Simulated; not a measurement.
Reactions of BCl₂H (`ClBCl`).

Calculated with an electronic-structure code (gas phase, PBE0-D4/def2-TZVP geometries, no zero-point term in ΔE). CCSD(T)/CBS is the MP2 limit (def2-TZVPP, def2-QZVPP) plus CCSD(T) − MP2 in def2-TZVPP, frozen cores. Small cases extrapolate CCSD(T) itself. Functionals use def2-TZVPP. Open shells (•) are unrestricted, without spin–orbit coupling. Spin–orbit coupling would lower the free atoms: a little for F. Elements past krypton have def2 core potentials. For Sn outer-core shells are correlated without core-valence functions, so the limit isn't a true one: a few kJ/mol of doubt a bond, and 10 to 20 or more in all where bonds break to atoms. One conformer a species, not always the lowest.

```json
{"reaction": "`ClBCl` + CH₃SH → `CSBCl` + HCl", "CCSD(T)/CBS(def2) (kJ/mol)": "-2"}
{"reaction": "`ClBCl` + `C[CH2][Al]([Cl])[Cl]` → `CCB(Cl)Cl` + `[Cl][AlH][Cl]`", "CCSD(T)/CBS(def2) (kJ/mol)": "-12"}
{"reaction": "`ClBCl` + `C[O][Al]([OH])[F]` → `OBCl` + `C[O][Al]([F])[Cl]`", "CCSD(T)/CBS(def2) (kJ/mol)": "-81"}
{"reaction": "`ClBCl` + `CC(C)(C)N[Si](F)(F)F` → `F[Si](F)(F)B(Cl)Cl` + tert-butylamine", "CCSD(T)/CBS(def2) (kJ/mol)": "?"}
{"reaction": "`ClBCl` + `C=C=CC` → `C=C=C(C)BCl` + HCl", "CCSD(T)/CBS(def2) (kJ/mol)": "?"}
{"reaction": "`ClBCl` + F• → `Cl[B]Cl`• + H–F", "CCSD(T)/CBS(def2) (kJ/mol)": "?"}
{"reaction": "`ClBCl` + `N[SiH2]C[SiH](N)Cl` → `N[SiH2]CBCl` + `N[SiH](Cl)Cl`", "CCSD(T)/CBS(def2) (kJ/mol)": "-13"}
{"reaction": "`ClBCl` + `OC(F)(F)F` → `FC(F)(F)OBCl` + HCl", "CCSD(T)/CBS(def2) (kJ/mol)": "-29"}
{"reaction": "`ClBCl` + `F[C](F)F`• → `Cl[B]Cl`• + trifluoromethane", "CCSD(T)/CBS(def2) (kJ/mol)": "-17"}
{"reaction": "`ClBCl` + `CC[N](C)[SnH]([F])[Cl]` → `CCN(C)BCl` + `[F][SnH]([Cl])[Cl]`", "CCSD(T)/CBS(def2) (kJ/mol)": "-134"}
```

(1) Fill in the missing values. (Estimate.)

Largest T1 diagnostic: 0.015, for `Cl[B]Cl`•.

Extrapolated directly: `ClBCl` + F• → `Cl[B]Cl`• + H–F.

Results:

(1) The calculation gave: `ClBCl` + `CC(C)(C)N[Si](F)(F)F` → `F[Si](F)(F)B(Cl)Cl` + tert-butylamine: +104.3 kJ/mol; `ClBCl` + `C=C=CC` → `C=C=C(C)BCl` + HCl: +44.8 kJ/mol; `ClBCl` + F• → `Cl[B]Cl`• + H–F: -134.3 kJ/mol.

Wall-clock times of runs on species here (2 to 19 atoms): PBE0-D4/def2-TZVPP single point (27 runs), 0.15 to 20 s each on 2 to 5 threads, plus one NVIDIA H100 GPU for 4 of the runs; PBE0-D4/def2-TZVP vibrational analysis (22 runs), 1.2 s to 5.1 min each on 2 to 4 threads, plus one NVIDIA H100 GPU for one of the runs. They ran on various AMD EPYC, Arm Neoverse and Intel Xeon processors (where recorded). Some hosts and some GPUs were shared, and the program was a development build.
